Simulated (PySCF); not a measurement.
# Electron correlation in Pa⁶³⁺ (protactinium, charge +63)

Starting occupation: [Ar] 3d10. Computed with PySCF 2.14 in an uncontracted even-tempered set (17 s from 7.2 bohr⁻², ratio 2.6; 15 p from 9.4 bohr⁻², ratio 2.6; 10 d from 9.4 bohr⁻², ratio 2.6; 5 f from 9.6 bohr⁻², ratio 2.8), with X2C-1e with screened-nucleus spin-orbit coupling, Gaussian nucleus. Frozen: [Ar]; 10 electrons correlated; the 96 highest virtual spinors left out.

MP2 pair energies summed by pair of shells (mhartree):

```tsv
pair	energy	share (%)
3d3/2-3d5/2	-191.12	49.6
3d5/2-3d5/2	-135.62	35.2
3d3/2-3d3/2	-58.81	15.3
```

Total MP2 correlation energy: -385.54 mhartree.

The virtual space was cut to 70 spinors, which keep -381.04 of the -385.54 mhartree of MP2 correlation.

```json
{"level": "CCSD", "correlation energy (mhartree)": "-378.30"}
{"level": "(T)", "correlation energy (mhartree)": "-0.09"}
{"level": "CCSD(T)", "correlation energy (mhartree)": "-378.39"}
```

Diagnostics: T1 = 3.1e-05, largest double amplitude 0.004.

**Question.** Is a single reference adequate?

**Answer.** Yes: T1 lies below 0.03 and no double amplitude reaches 0.07.

At this charge the one-electron X2C treatment keeps the bare 1/r₁₂, with no two-electron picture change or Breit term. The effect here is smaller than on the frozen 1s shell.

Cost: of two timed runs behind this, the shorter needed 2.4 s of wall time and the longer 28 s, on one thread of AMD EPYC 9R45. The hosts were shared with other jobs. Work shared with other runs, such as the integrals, isn't counted.
